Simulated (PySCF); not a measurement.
**Atomic charges by several schemes**

C7H8ClFSi.
Numbering: `[CH3:1][C:2]#[C:3][Si@@H:4]1[CH2:5][CH:6]=[C:7]([Cl:8])[C@H:9]1[F:10]` (hydrogens: H11, H12, H13 on C1; H14 on Si4; H15, H16 on C5; H17 on C6; H18 on C9)

Cartesian coordinates in Å at the GFN2-xTB level; atoms count from 1:
```
atom  x, y, z in Å
C1     3.7911   -0.6337    0.2738
C2     2.4713   -0.4023   -0.2609
C3     1.3651   -0.2057   -0.7013
Si4   -0.3153    0.0751   -1.3978
C5    -1.1383    1.6456   -0.6830
C6    -2.2217    1.1269    0.2108
C7    -2.4217   -0.1812    0.2836
Cl8   -3.6422   -0.8815    1.2937
C9    -1.5725   -1.1074   -0.5293
F10   -2.3495   -1.7767   -1.4724
H11    4.3161   -1.3657   -0.3389
H12    3.7193   -1.0105    1.2936
H13    4.3584    0.2964    0.2778
H14   -0.3919   -0.0685   -2.8501
H15   -1.5733    2.2948   -1.4450
H16   -0.4524    2.2690   -0.1075
H17   -2.8112    1.8280    0.7821
H18   -1.1401   -1.8961    0.0945
```

Density: PBE0/pcSseg-1 (PySCF); schemes: Mulliken, IAO, Hirshfeld and ESP-fitted. Isolated species at its GFN2-xTB geometry, gas phase. GFN2-xTB frequencies show an imaginary mode (30i cm⁻¹), so this geometry is no minimum at that level.

**Question.** At which atom do the 4 schemes differ most?

**Answer.** At Si4: from +0.387 (Hirshfeld) to +0.922 e (IAO), 0.535 e apart.

**Question.** For which atoms does the sign change between the 4 schemes (beyond +0.03 e in one, beyond −0.03 e in another)?

**Answer.** C2 and C9.

**Question.** Do the Mulliken, IAO, Hirshfeld and ESP-fitted schemes agree on where the charge is highest?

**Answer.** All schemes agree: Mulliken Si4 (+0.903); IAO Si4 (+0.922); Hirshfeld Si4 (+0.387); ESP-fitted Si4 (+0.611).

**Question.** What partial charge does each atom carry?

**Answer.** In e:

```csv
atom,environment,Mulliken,IAO,Hirshfeld,ESP-fitted
C1,propargylic carbon,-0.159,-0.442,-0.091,-0.568
C2,alkyne carbon,-0.126,+0.019,-0.016,+0.345
C3,alkyne carbon,-0.429,-0.390,-0.187,-0.633
Si4,SiH silicon,+0.903,+0.922,+0.387,+0.611
C5,sp3 carbon bound to silicon,-0.505,-0.548,-0.156,-0.232
C6,alkene CH carbon,-0.013,-0.134,-0.043,-0.017
C7,vinylic C–Cl carbon,-0.263,-0.044,-0.005,-0.184
Cl8,vinyl chlorine,-0.079,-0.035,-0.044,-0.063
C9,sp3 C–F carbon,+0.025,-0.099,-0.037,+0.115
F10,alkyl fluorine,-0.335,-0.329,-0.131,-0.244
H11,methyl hydrogen,+0.157,+0.179,+0.067,+0.192
H12,methyl hydrogen,+0.158,+0.179,+0.067,+0.189
H13,methyl hydrogen,+0.156,+0.178,+0.066,+0.192
H14,Si–H hydrogen,-0.051,-0.102,-0.060,-0.085
H15,methylene hydrogen,+0.161,+0.161,+0.046,+0.078
H16,methylene hydrogen,+0.163,+0.165,+0.046,+0.095
H17,vinylic hydrogen,+0.104,+0.164,+0.053,+0.112
H18,methine hydrogen,+0.134,+0.157,+0.038,+0.097
```

Mean size of the charges over all atoms: IAO 0.236 e, ESP-fitted 0.225 e, Mulliken 0.218 e, Hirshfeld 0.085 e. Each set sums to the total charge, 0, to within 0.001 e. The Hirshfeld scheme divides the density at each point in proportion to the densities of the neutral, spherically averaged free atoms.

**Question.** How many electrons does the Mulliken scheme count on C1?

**Answer.** Z − q = 6 − (-0.159) = 6.159.

**Question.** How closely do the schemes follow one another over all atoms?

**Answer.** Correlation coefficient and root-mean-square difference: IAO with Hirshfeld 0.97, 0.204 e; Mulliken with Hirshfeld 0.96, 0.189 e; Mulliken with IAO 0.95, 0.104 e; IAO with ESP-fitted 0.86, 0.164 e; Hirshfeld with ESP-fitted 0.83, 0.203 e; Mulliken with ESP-fitted 0.80, 0.187 e.

**Question.** Sum the charges by element, for elements with more than one atom.

**Answer.** 
```json
{"element": "C", "atoms": "7", "Mulliken": "-1.469", "IAO": "-1.638", "Hirshfeld": "-0.535", "ESP-fitted": "-1.175"}
{"element": "H", "atoms": "8", "Mulliken": "+0.980", "IAO": "+1.080", "Hirshfeld": "+0.323", "ESP-fitted": "+0.870"}
```

Timing: the PBE0/pcSseg-1 NMR shielding run behind this (18 atoms in its input) took 1.7 min on one thread of AMD EPYC, with a peak memory of 1 GiB. The host was shared with other jobs.
